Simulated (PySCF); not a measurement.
Isomers of CH6Si3. Isolated molecules, 0 K electronic values unless said otherwise. One relaxed conformer stands for each flexible species; it need not be the lowest. Strings in code marks are SMILES.

The four lowest singlet excitations (Tamm–Dancoff). These are PySCF with ωB97X-D3(BJ)/def2-TZVP // PBE0-D3(BJ)/def2-TZVP values and carry that method's errors. Excitations are Tamm–Dancoff values on a coarser integration grid. The basis has no diffuse functions, so Rydberg states are missing or too high.

```csv
state,energy (eV),wavelength (nm),oscillator strength
S1,3.50,355,0.000
S2,3.78,328,0.000
S3,4.58,271,0.267
S4,5.58,222,0.012
```

Problem. Which member gives these states?
(A) `C1=[SiH][SiH2][SiH2]1`
(B) `C=[Si]1[SiH2][SiH2]1`
(C) `[SiH2]=C=[SiH][SiH3]`
(D) `[SiH2]=C1[SiH2][SiH2]1`

Solution. B, `C=[Si]1[SiH2][SiH2]1`
